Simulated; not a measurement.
The numbers below are computed, except where a source is named.
Species: Pu25+. Configuration: [Xe] 4f14 5d1. Level of theory: Dirac Kohn-Sham, LB94 model potential, spin-unpolarised, spherical densities, finite nucleus; open shells fill j = l - 1/2 first; Fermi nuclear charge, rms radius 5.8948 fm (a radial shooting solver on a logarithmic mesh with Libxc functionals).

Normalised radial functions P(r) = r R(r) (large component), r in bohr:

r,5s1/2,5d3/2,5d5/2
0.001188,0.1893,0.0001,0.0000
0.001547,0.2197,0.0003,0.0001
0.002015,0.2512,0.0005,0.0001
0.002624,0.2814,0.0008,0.0003
0.003417,0.3066,0.0015,0.0007
0.004485,0.3211,0.0028,0.0014
0.005839,0.3157,0.0052,0.0030
0.007604,0.2809,0.0096,0.0060
0.009901,0.2059,0.0179,0.0122
0.01289,0.0832,0.0328,0.0240
0.01692,-0.0901,0.0605,0.0470
0.02204,-0.2795,0.1063,0.0870
0.02869,-0.4354,0.1796,0.1535
0.03736,-0.4749,0.2865,0.2544
0.04904,-0.3072,0.4258,0.3923
0.06386,0.0674,0.5551,0.5300
0.08315,0.4992,0.6032,0.6010
0.1083,0.6751,0.4675,0.5005
0.141,0.3206,0.0847,0.1508
0.1851,-0.4634,-0.4665,-0.3962
0.241,-0.9554,-0.8307,-0.8045
0.3138,-0.5349,-0.6591,-0.7082
0.4086,0.6098,0.1054,0.0030
0.532,1.4942,1.0141,0.9270
0.6983,1.4121,1.4182,1.4028
0.9093,0.7354,1.0845,1.1229
1.184,0.2073,0.4814,0.5191
1.542,0.0280,0.1131,0.1273
2.007,0.0015,0.0121,0.0142

5s1/2: eigenvalue -925.07 eV, 4 radial nodes at r = 0.0148, 0.0613, 0.159, 0.358 bohr, <r> = 0.608 bohr, 90 % of the charge inside 0.852 bohr. 5d3/2: eigenvalue -673.44 eV, 2 radial nodes at r = 0.147, 0.397 bohr, <r> = 0.718 bohr, 90 % of the charge inside 1.02 bohr. 5d5/2 (empty): eigenvalue -659.78 eV, 2 radial nodes at r = 0.153, 0.408 bohr, <r> = 0.734 bohr, 90 % of the charge inside 1.04 bohr.

Run time: the run behind this took 0.16 s of wall time on one thread (processor not recorded).
